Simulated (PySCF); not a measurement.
C3H3N2 (SMILES [c]1ncc[nH]1), doublet, at a GFN2-xTB geometry; B3LYP/6-31G, IEF-PCM(tetrahydrofuran) run with PySCF.

Here is a job for PySCF.
```python
from pyscf import gto, scf, dft, solvent

mol = gto.M(
    atom='''
C     0.507063   -1.037653    0.082046
N    -0.768891   -0.961573    0.120872
C    -1.062533    0.372446    0.002425
C     0.098459    1.082365   -0.108291
N     1.115617    0.149898   -0.054888
H    -2.078682    0.710975    0.006453
H     0.290703    2.130380   -0.216653
H     2.102959    0.337426   -0.108773
''',
    basis='6-31g',
    charge=0,
    spin=1,
    verbose=4,
)

mf = dft.UKS(mol)
mf.xc = 'b3lyp'
mf = mf.PCM()
mf.with_solvent.method = 'IEF-PCM'
mf.with_solvent.eps = 7.4257
mf.kernel()
```

Question: Write the output that PySCF gives for this input, abridged.

Answer: 
```
PySCF version 2.14.0

[INPUT] verbose = 4
[INPUT] num. atoms = 8
[INPUT] num. electrons = 35
[INPUT] charge = 0
[INPUT] spin (= nelec alpha-beta = 2S) = 1
[INPUT] symmetry False subgroup None
[INPUT] Mole.unit = angstrom
[INPUT] Symbol           X                Y                Z      unit          X                Y                Z       unit  Magmom
[INPUT]  1 C      0.507063000000  -1.037653000000   0.082046000000 AA    0.958210197900  -1.960879982333   0.155044469616 Bohr   0.0
[INPUT]  2 N     -0.768891000000  -0.961573000000   0.120872000000 AA   -1.452993409643  -1.817109618776   0.228414976128 Bohr   0.0
[INPUT]  3 C     -1.062533000000   0.372446000000   0.002425000000 AA   -2.007896368312   0.703820936190   0.004582585852 Bohr   0.0
[INPUT]  4 C      0.098459000000   1.082365000000  -0.108291000000 AA    0.186060544499   2.045373416815  -0.204640331755 Bohr   0.0
[INPUT]  5 N      1.115617000000   0.149898000000  -0.054888000000 AA    2.108210589909   0.283266166620  -0.103723287525 Bohr   0.0
[INPUT]  6 H     -2.078682000000   0.710975000000   0.006453000000 AA   -3.928139680063   1.343548031413   0.012194402682 Bohr   0.0
[INPUT]  7 H      0.290703000000   2.130380000000  -0.216653000000 AA    0.549349053589   4.025834741251  -0.409414834065 Bohr   0.0
[INPUT]  8 H      2.102959000000   0.337426000000  -0.108773000000 AA    3.974016561189   0.637642727307  -0.205551179747 Bohr   0.0

nuclear repulsion = 155.834564236122
number of shells = 31
number of NR pGTOs = 122
number of NR cGTOs = 51
basis = 6-31g
ecp = {}

******** <class 'pyscf.solvent._attach_solvent.PCMUKS'> ********
method = PCMUKS
initial guess = minao
damping factor = 0
level_shift factor = 0
DIIS = <class 'pyscf.scf.diis.CDIIS'>
diis_start_cycle = 1
diis_space = 8
diis_damp = 0
SCF conv_tol = 1e-09
SCF conv_tol_grad = None
SCF max_cycles = 50
direct_scf = True
direct_scf_tol = 1e-13
number electrons alpha = 18  beta = 17
XC library pyscf.dft.libxc version 7.1.2
    S. Lehtola, C. Steigemann, M. J. T. Oliveira, and M. A. L. Marques,  SoftwareX 7, 1–5 (2018)
XC functionals = b3lyp
    P. J. Stephens, F. J. Devlin, C. F. Chabalowski, and M. J. Frisch,  J. Phys. Chem. 98, 11623 (1994)
radial grids:
    Treutler-Ahlrichs [JCP 102, 346 (1995); DOI:10.1063/1.469408] (M4) radial grids

becke partition: Becke, JCP 88, 2547 (1988); DOI:10.1063/1.454033
pruning grids: <function nwchem_prune>
grids dens level: 3
symmetrized grids: False
atomic radii adjust function: <function treutler_atomic_radii_adjust>
small_rho_cutoff = 0
******** <class 'pyscf.solvent.pcm.PCM'> (In testing) ********

WARN: PCM is an experimental feature. It is still in testing.
Features and APIs may be changed in the future.

lebedev_order = 29 (302 grids per sphere)
eps = 7.4257
frozen = False
Set gradient conv threshold to 3.16228e-05
tot grids = 99584
PCM E_diel = -0.000148047330452797
Solvent Energy = -0.000148047330452797
init E= -226.544247115992

PCM E_diel = -0.0214622285393061
Solvent Energy = -0.0214622285393061
cycle= 1 E= -225.415533731903  delta_E= 1.13  |g|= 0.247  |ddm|= 2.28
PCM E_diel = -0.00997799519106017
Solvent Energy = -0.00997799519106017
cycle= 2 E= -225.318413885868  delta_E= 0.0971  |g|= 0.522  |ddm|= 0.808
PCM E_diel = -0.0131417879184754
Solvent Energy = -0.0131417879184754
cycle= 3 E= -225.450468177871  delta_E= -0.132  |g|= 0.0419  |ddm|= 0.496
PCM E_diel = -0.0127195355988322
Solvent Energy = -0.0127195355988322
cycle= 4 E= -225.451311587536  delta_E= -0.000843  |g|= 0.0185  |ddm|= 0.0574
PCM E_diel = -0.0131400271512499
Solvent Energy = -0.0131400271512499
cycle= 5 E= -225.451502694968  delta_E= -0.000191  |g|= 0.00859  |ddm|= 0.0302
PCM E_diel = -0.0129072087832141
Solvent Energy = -0.0129072087832141
cycle= 6 E= -225.451553871239  delta_E= -5.12e-05  |g|= 0.00287  |ddm|= 0.0121
PCM E_diel = -0.012954756701021
Solvent Energy = -0.012954756701021
cycle= 7 E= -225.451566797071  delta_E= -1.29e-05  |g|= 0.00142  |ddm|= 0.00735
PCM E_diel = -0.0129500634578576
Solvent Energy = -0.0129500634578576
cycle= 8 E= -225.451569677651  delta_E= -2.88e-06  |g|= 0.000864  |ddm|= 0.00368
PCM E_diel = -0.0129550130366885
Solvent Energy = -0.0129550130366885
cycle= 9 E= -225.451570775084  delta_E= -1.1e-06  |g|= 0.000113  |ddm|= 0.0028
PCM E_diel = -0.0129549862045295
Solvent Energy = -0.0129549862045295
cycle= 10 E= -225.45157081789  delta_E= -4.28e-08  |g|= 6.06e-05  |ddm|= 0.000509
PCM E_diel = -0.0129549175853613
Solvent Energy = -0.0129549175853613
cycle= 11 E= -225.451570822354  delta_E= -4.46e-09  |g|= 4.5e-05  |ddm|= 0.000131
PCM E_diel = -0.0129547998611172
Solvent Energy = -0.0129547998611172
cycle= 12 E= -225.451570825058  delta_E= -2.7e-09  |g|= 9.98e-06  |ddm|= 0.000114
PCM E_diel = -0.0129548510357513
Solvent Energy = -0.0129548510357513
cycle= 13 E= -225.451570825322  delta_E= -2.64e-10  |g|= 6.72e-06  |ddm|= 5.09e-05
PCM E_diel = -0.012954453016887
Solvent Energy = -0.012954453016887
Extra cycle  E= -225.451570825276  delta_E= 4.54e-11  |g|= 1.27e-05  |ddm|= 1.73e-05
converged SCF energy = -225.451570825276  <S^2> = 0.75622279  2S+1 = 2.0062131
```
